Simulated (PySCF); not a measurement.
(Z)-1,3,3-trifluoroprop-1-ene (C3H3F3), SMILES F/C=C\C(F)F. Atoms are numbered in the order given.

```xyz
9

F     -2.0810     0.7278     0.0000
C     -1.6134    -0.5144     0.0000
C     -0.3140    -0.7923     0.0000
C      0.7543     0.2435     0.0000
F      1.5456     0.0923     1.0885
F      1.5456     0.0923    -1.0885
H     -2.4090    -1.2650     0.0000
H      0.0036    -1.8374     0.0000
H      0.3521     1.2696     0.0000
```

The structure is a stationary point at PBE0-D3(BJ)/def2-SVP. Other conformers were not sampled.

Two levels are set side by side: PBE/pcSseg-1 (PySCF) and B3LYP/pcSseg-1 (PySCF). GIAO shifts against CFCl3 (¹⁹F), TMS (¹H), TMS (¹³C) at the same level; non-relativistic, no solvent, atoms listed together averaged. Differences are taken from unrounded values.

```
quantity                 B3LYP
----------------------  ------
δ(¹⁹F) of F1 (ppm)      -125.9
δ(¹³C) of C2 (ppm)       164.3
δ(¹³C) of C3 (ppm)       117.1
δ(¹³C) of C4 (ppm)       115.3
δ(¹⁹F) of F5, F6 (ppm)  -136.8
δ(¹H) of H7 (ppm)         7.01
δ(¹H) of H8 (ppm)         5.42
δ(¹H) of H9 (ppm)         6.94
```

### Question
What does PBE give, and how far is it from B3LYP? (An estimate is asked for; the answer gives what the named calculation found.)

### Answer

```json
[
 {"quantity": "δ(¹⁹F) of F1 (ppm)", "PBE": "-132.4", "PBE minus B3LYP": "-6.4"},
 {"quantity": "δ(¹³C) of C2 (ppm)", "PBE": "162.2", "PBE minus B3LYP": "-2.1"},
 {"quantity": "δ(¹³C) of C3 (ppm)", "PBE": "114.8", "PBE minus B3LYP": "-2.4"},
 {"quantity": "δ(¹³C) of C4 (ppm)", "PBE": "117.8", "PBE minus B3LYP": "2.5"},
 {"quantity": "δ(¹⁹F) of F5, F6 (ppm)", "PBE": "-150.5", "PBE minus B3LYP": "-13.6"},
 {"quantity": "δ(¹H) of H7 (ppm)", "PBE": "7.04", "PBE minus B3LYP": "0.03"},
 {"quantity": "δ(¹H) of H8 (ppm)", "PBE": "5.37", "PBE minus B3LYP": "-0.05"},
 {"quantity": "δ(¹H) of H9 (ppm)", "PBE": "7.12", "PBE minus B3LYP": "0.18"}
]
```

Rough cost on one machine, each run with all the roots and properties that it gave: B3LYP against PBE within a factor of 2.
